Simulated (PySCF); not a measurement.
CaF (SMILES [F][Ca+]), charge +1, singlet, at a GFN2-xTB geometry (such geometries of metal compounds can be far from the true shape); R2SCAN/cc-pVDZ (PySCF).

Starting point, a job that works:

The PySCF input:
```python
from pyscf import gto, scf, dft

mol = gto.Mole()
mol.atom = '''
    Ca   -0.000000   -0.000000   -0.613052
    F     0.000000    0.000000    1.362338
'''
mol.basis = 'cc-pvdz'
mol.charge = 1
mol.spin = 0
mol.verbose = 4
mol.build()

mf = dft.RKS(mol)
mf.xc = 'r2scan'
mf.kernel()
```

It converges to -777.20239 Eh.

Edit:
```diff
 mol.atom = '''
-    Ca   -0.000000   -0.000000   -0.613052
-    F     0.000000    0.000000    1.362338
+Ca   -0.00000000   -0.00000000   -1.15850055
+F     0.00000000    0.00000000    2.57444565
 '''
```

**Question.** What does the program do after this edit?

**Answer.** Coordinates in bohr were typed where the program reads ångström. The run doesn't converge: `SCF not converged.`.

Edit:
```diff
 mol.atom = '''
-    Ca   -0.000000   -0.000000   -0.613052
-    F     0.000000    0.000000    1.362338
+Ca   -0.00000000   -0.00000000   -0.61305209
+F     0.00000000    0.00000000    1.36233797
+F     0.00000000    0.00000000    1.36233797
 '''
```

**Question.** Predict the outcome of the edited job.

**Answer.** The line of atom 2 was pasted twice. The program stops before any SCF cycle: `RuntimeError: Electron number 37 and spin 0 are not consistent`.

Edit:
```diff
 '''
-mol.basis = 'cc-pvdz'
+mol.basis = 'cc-pvddz'
 mol.charge = 1
```

**Question.** What happens when this is run?

**Answer.** The basis name is misspelt as cc-pvddz. The program stops before any SCF cycle: `pyscf.lib.exceptions.BasisNotFoundError: cc-pvddz`.

Edit:
```diff
 mf.xc = 'r2scan'
-mf.kernel()
+mf.kernel
+print('E =', mf.e_tot)
```

**Question.** What happens when this is run?

**Answer.** mf.kernel was named but not called. No SCF is run; the script ends without an error and prints an energy of 0.
